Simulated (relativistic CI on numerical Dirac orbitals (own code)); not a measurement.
## Sensitivity of the levels of Bh LXXXIII to α and to the nuclear radius

Method of calculation: Dirac-Coulomb-Breit CI, orbitals from a KLI potential per configuration, derivatives by finite differences, unscaled Slater integrals, QED left out (own radial code, finite nucleus).

Configurations in the expansion (outside the closed core [Ne]): 3s²3p⁶3d⁷, 3s²3p⁵3d⁸, 3s²3p⁴3d⁹, 3s3p⁶3d⁸, 3p⁶3d⁹, 3s3p⁵3d⁹, 3s²3p⁶3d⁶4s, 3s²3p⁶3d⁶4p. Levels of other configurations are missing.

With x = (α/α₀)² − 1 an excitation energy changes as ω = ω₀ + qx; K = 2q/ω₀ is the relative enhancement. Terms are leading LS components, so labels can repeat. The field-shift factor is F = δν/δ⟨r²⟩ for the transition from the lowest level.

Lowest level 3s²3p⁶3d⁷ ⁴F9/2.

| Level | ω₀ (cm⁻¹) | q (cm⁻¹) | K | F (GHz/fm²) |
| --- | --- | --- | --- | --- |
| 3s²3p⁶3d⁷ ²P3/2 | 183883 | 35570 | 0.387 | 2.54 |
| 3s²3p⁶3d⁷ ²D5/2 | 293889 | 47530 | 0.323 | 14.3 |
| 3s²3p⁶3d⁷ ⁴F7/2 | 3136098 | 3.326e+06 | 2.12 | 631 |
| 3s²3p⁶3d⁷ ⁴F9/2 | 3200017 | 3.296e+06 | 2.06 | 631 |
| 3s²3p⁶3d⁷ ⁴P3/2 | 3278140 | 3.35e+06 | 2.04 | 636 |
| 3s²3p⁶3d⁷ ²H11/2 | 3298883 | 3.275e+06 | 1.99 | 635 |
| 3s²3p⁶3d⁷ ⁴P5/2 | 3309780 | 3.345e+06 | 2.02 | 635 |
| 3s²3p⁶3d⁷ ²P1/2 | 3314944 | 3.341e+06 | 2.02 | 629 |
| 3s²3p⁶3d⁷ ²F7/2 | 3422966 | 3.319e+06 | 1.94 | 637 |
| 3s²3p⁶3d⁷ ²F5/2 | 3470368 | 3.33e+06 | 1.92 | 640 |
| 3s²3p⁶3d⁷ ²D3/2 | 3732053 | 3.361e+06 | 1.8 | 654 |
| 3s²3p⁶3d⁷ ⁴F5/2 | 6354636 | 6.652e+06 | 2.09 | 1260 |
| 3s²3p⁶3d⁷ ⁴P3/2 | 6421578 | 6.666e+06 | 2.08 | 1260 |
| 3s²3p⁶3d⁷ ²H9/2 | 6447658 | 6.608e+06 | 2.05 | 1260 |
| 3s²3p⁶3d⁷ ²G7/2 | 6482261 | 6.618e+06 | 2.04 | 1260 |
| 3s²3p⁶3d⁷ ⁴P1/2 | 6489903 | 6.659e+06 | 2.05 | 1260 |
| 3s²3p⁶3d⁷ ²D5/2 | 6834436 | 6.673e+06 | 1.95 | 1280 |
| 3s²3p⁵3d⁸ ⁴G°11/2 | 7742456 | 3.797e+06 | 0.981 | 1180 |
| 3s²3p⁵3d⁸ ²D°5/2 | 7905762 | 3.83e+06 | 0.969 | 1170 |
| 3s²3p⁵3d⁸ ²F°7/2 | 7922868 | 3.828e+06 | 0.966 | 1170 |
| 3s²3p⁵3d⁸ ⁴F°9/2 | 7987953 | 3.816e+06 | 0.955 | 1190 |
| 3s²3p⁵3d⁸ ²P°1/2 | 8165895 | 3.856e+06 | 0.944 | 1200 |
| 3s²3p⁵3d⁸ ²F°7/2 | 8342827 | 3.862e+06 | 0.926 | 1200 |

At this charge energies of transitions that change n are usually good to better than 1 %, and those within a shell (Δn = 0) to a few per cent.
